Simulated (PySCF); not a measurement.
Several orderings of computed values.

All species are isolated and taken at one optimised geometry, non-relativistic unless stated; the electronic structure was computed with PySCF and density fitting.

Dipoles, sizes and rotational constants follow the conformer. The torsions of the flexible species, by atom-mapped SMILES:
- `[CH3:1][CH:2]([CH3:3])[AsH2+:4][GaH3-:5]`: C1–C2–As4–Ga5 179°
- `[CH:1]#[C:2][CH2:3][NH2:4]`: H–N4–C3–C2 58°, H–N4–C3–C2 -58°
- `[PH2:1][PH:2][PH2:3]`: H–P1–P2–P3 87°, H–P1–P2–P3 180°, H–P3–P2–P1 -88°, H–P3–P2–P1 180°
- `[CH2:1]=[C:2]([F:3])[C:4]([CH3:5])=[O:6]`: C1–C2–C4–C5 180°
- `[N:1]#[C:2][CH2:3][O:4]/[C:5](=[CH:6]\[F:7])[CH2:8][Cl:9]`: C2–C3–O4–C5 -166°, C3–O4–C5–C6 -28°, O4–C5–C8–Cl9 -69°
- `[CH3:1][CH:2]([CH3:3])[GaH2-:4][AsH3+:5]`: C1–C2–Ga4–As5 -64°
- `[CH3:1][CH2:2][CH2:3][AsH2+:4][GaH3-:5]`: C1–C2–C3–As4 180°, C2–C3–As4–Ga5 -178°

The conformers of `C[O][Ga]([Cl])[N]1CCCC1` aren't listed.

(1) Rank by HOMO energy, lowest first (CAM-B3LYP/def2-SVPD at PBE0-D3(BJ)/def2-SVP geometries).
A. `CC(C)[AsH2+][GaH3-]` (C3H12AsGa)
B. `C[O][Ga]([Cl])[N]1CCCC1` (C5H11ClGaNO)
C. `C=C(F)C(C)=O` (C4H5FO)
D. `C#CCN` (C3H5N)
E. `[Na][K]` (KNa)
F. `P(P)P` (P3H5)

(2) Rank by dipole moment, lowest first (CAM-B3LYP/def2-SVPD at PBE0-D3(BJ)/def2-SVP geometries).
A. `C#CCN` (C3H5N)
B. `C=C(F)C(C)=O` (C4H5FO)
C. `PPP` (P3H5)
D. `[Na][K]` (KNa)

(3) Give the two extremes of that set in atomic units.

(4) Rank by vertical ionisation energy, highest first (ΔSCF CAM-B3LYP/def2-SVPD at PBE0-D3(BJ)/def2-SVP geometries).
A. `C[O][Ga]([Cl])[N]1CCCC1`
B. `C=C(F)C(C)=O`
C. `C#CCN`
D. `[Na][K]`

(5) By how much do the two ends of that ranking differ?

(6) Rank by HOMO–LUMO gap, lowest first (CAM-B3LYP/def2-SVPD at PBE0-D3(BJ)/def2-SVP geometries).
A. `C1CCC[N]1[Ga]([O]C)[Cl]` (C5H11ClGaNO)
B. `C=C(F)C(=O)C` (C4H5FO)
C. `PPP` (P3H5)
D. `CC(C)[AsH2+][GaH3-]` (C3H12AsGa)
E. `N#CCO/C(=C\F)CCl` (C5H5ClFNO)
F. `[Na][K]` (KNa)
G. `C(CN)#C` (C3H5N)

(7) By how much do the two ends of that ranking differ?

(8) Rank by static isotropic polarisability, highest first (CAM-B3LYP/def2-SVPD at PBE0-D3(BJ)/def2-SVP geometries).
A. `C[CH](C)[GaH2-][AsH3+]`
B. `NCC#C`
C. `[Na][K]`
D. `C=C(F)C(C)=O`

(9) Rank by electronic spatial extent ⟨r²⟩ about the centre of nuclear charge, lowest first (CAM-B3LYP/def2-SVPD at PBE0-D3(BJ)/def2-SVP geometries).
A. `CCC[AsH2+][GaH3-]` (C3H12AsGa)
B. `O(/C(=C\F)CCl)CC#N` (C5H5ClFNO)
C. `C=C(F)C(C)=O` (C4H5FO)
D. `C(C#C)N` (C3H5N)
E. `CC(C)[AsH2+][GaH3-]` (C3H12AsGa)
F. `PPP` (P3H5)

Answers

(1) C (-9.33 eV), A (-9.05 eV), D (-8.77 eV), B (-7.98 eV), F (-7.78 eV), E (-3.90 eV).

(2) C (0.60 D), A (0.84 D), B (1.51 D), D (3.00 D).

(3) `PPP` (P3H5): 0.24 au; `[Na][K]`: 1.18 au.

(4) B (10.14 eV), C (9.83 eV), A (8.43 eV), D (4.52 eV).

(5) By 5.62 eV, between `C=C(F)C(C)=O` and `[Na][K]`.

(6) F (3.11 eV), A (8.00 eV), C (8.33 eV), B (8.51 eV), E (9.34 eV), D (9.55 eV), G (9.97 eV).

(7) By 6.86 eV, between `C#CCN` and `[Na][K]`.

(8) C (333.8 au), A (105.2 au), D (53.2 au), B (44.5 au).

(9) D (317 bohr²), C (557 bohr²), F (575 bohr²), E (1492 bohr²), B (1700 bohr²), A (1876 bohr²).

Time and hardware: 9 timed runs behind this (TDDFT CAM-B3LYP/def2-SVPD; inputs of 2 to 20 atoms) took 2.3 s to 8.8 min of wall time each (median 1.7 min), on one thread of Arm Neoverse V1 or Intel Xeon 6975P-C (where recorded). Some hosts were shared with other jobs, which can slow a run.
